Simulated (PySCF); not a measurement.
Here is a job for PySCF.
```python
from pyscf import gto, scf
from pyscf.geomopt import geometric_solver

mol = gto.M(
    atom='''
F     0.007652    0.037324   -1.140536
H     0.000783   -0.000136    0.022470
F     0.000593    0.008032    1.156879
''',
    basis='3-21g',
    charge=-1,
    spin=0,
    verbose=3,
)

def method(m):
    mf = scf.RHF(m)
    return mf

conv, mol_eq = geometric_solver.kernel(method(mol), maxsteps=100)
print('optimisation converged:', conv)
print(mol_eq.tostring(format='xyz'))
mf = method(mol_eq)
mf.kernel()
```

Question: Estimate the nuclear repulsion energy that HF/3-21G (PySCF) returns for this input.

Answer: 27.0271 Eh

Question: What is the computed number of basis functions (HF/3-21G)?

Answer: 20

Question: Predict the HOMO energy from HF/3-21G.

Answer: -4.44 eV

Question: What is the computed Mulliken (on the basis functions themselves) charges in atom order (HF/3-21G)?

Answer: F1 -0.74, H2 0.48, F3 -0.74

Question: Predict the total energy at the end of the optimisation from HF/3-21G.

Answer: -198.357635 Ha
